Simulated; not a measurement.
The numbers below are computed, except where a source is named.
The berkelium ion Bk7+, 90 electrons, occupied as [Rn] 5f4.

Code: a radial shooting solver on a logarithmic mesh with Libxc functionals. Model: scalar-relativistic Kohn-Sham, LDA (Slater exchange, VWN5 correlation), spin-polarised, spherical densities, finite nucleus; open shells are filled with parallel spins first (spin-orbit coupling, left out, can overturn this in heavy ions); Fermi nuclear charge, rms radius 5.82 fm (estimated from 0.836 A^(1/3) + 0.57 fm).

Energy parts (eV):
| part | energy |
|---|---|
| total | -871348.70 |
| kinetic | 1047619.96 |
| electron-nucleus | -2217682.09 |
| Hartree | 312326.70 |
| exchange-correlation | -13613.28 |

Orbitals (lengths in bohr, moments of r in powers of bohr; <r^-3> diverges for s and p1/2):
orbital	occ.	eigenvalue (eV)	<r^-3>
1s down	1	-132069.8	-
1s up	1	-132069.8	-
2s up	1	-25298.83	-
2s down	1	-25298.79	-
2p up	3	-20644.88	59640
2p down	3	-20644.84	59640
3s up	1	-6577.497	-
3s down	1	-6576.864	-
3p up	3	-5301.338	14770
3p down	3	-5300.678	14770
3d up	5	-4278.786	1561
3d down	5	-4278.249	1561
4s up	1	-1806.087	-
4s down	1	-1805.623	-
4p up	3	-1389.741	3999
4p down	3	-1389.307	3999
4d up	5	-1000.989	389.3
4d down	5	-1000.510	389.3
4f up	7	-600.4461	89.06
4f down	7	-599.7792	89.07
5s up	1	-493.7580	-
5s down	1	-491.7206	-
5p up	3	-360.4477	1023
5p down	3	-357.9584	1028
5d up	5	-227.8685	84.74
5d down	5	-225.0624	85.18
6s up	1	-149.3918	-
6s down	1	-147.0941	-
6p up	3	-111.8511	222.7
6p down	3	-110.1537	216.7
5f up	4	-103.4471	12.14
5f down	0	-100.6888	12.06

The highest occupied level is 5f up at -103.45 eV. Spin moment in Bohr magnetons: 4. The electron density at the nucleus is 1.05e+07 e/bohr^3 (large components only). Summed over all electrons, <r^2> = 37.13 bohr^2, which gives a Langevin (diamagnetic) susceptibility term of -29.4 x 10^-6 cm^3/mol. The spin density at the nucleus is -15.33 e/bohr^3 (1s 0.03, 2s -3.72, 3s -15.72, 4s 11.12, 5s -58.26, 6s 51.21). The density falls to 0.001 e/bohr^3 at r = 2.93 bohr.

The run behind this took 0.35 s of wall time on one thread (processor not recorded).
